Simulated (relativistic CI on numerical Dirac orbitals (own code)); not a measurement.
Cf²⁺ (5f10) in a crystal field

Calculated by Dirac-Coulomb-Breit CI, orbitals from a KLI potential per configuration, a model potential for QED, valence Slater integrals scaled by 0.8, one configuration in a parametric crystal field (own radial code).

Field parameters in Wybourne normalisation. The field is a parameter set, without covalency.

S is read from ⟨S²⟩ = S(S + 1).

Levels (cm⁻¹, degeneracy): 0 (1), 3 (1), 42 (1), 45 (1), 186 (1), 193 (1), 195 (1), 231 (1), 238 (1), 259 (1), 267 (1), 273 (1).

Task: Which field gives this pattern?
A. C2v, B20 = -880, B22 = 560, B40 = -1500, B42 = 780, B44 = 1040, B60 = 840, B62 = 420, B64 = 610, B66 = 450 cm⁻¹
B. C2v, B20 = 680, B22 = -180, B40 = 170, B42 = 250, B44 = 600, B60 = 50, B62 = 320, B64 = -350, B66 = -830 cm⁻¹
C. C2v, B20 = 1010, B22 = 430, B40 = -1080, B42 = 210, B44 = 390, B60 = -960, B62 = 440, B64 = 510, B66 = -320 cm⁻¹

Result: C. C2v, B20 = 1010, B22 = 430, B40 = -1080, B42 = 210, B44 = 390, B60 = -960, B62 = 440, B64 = 510, B66 = -320 cm⁻¹, ground level with S = 1.80.
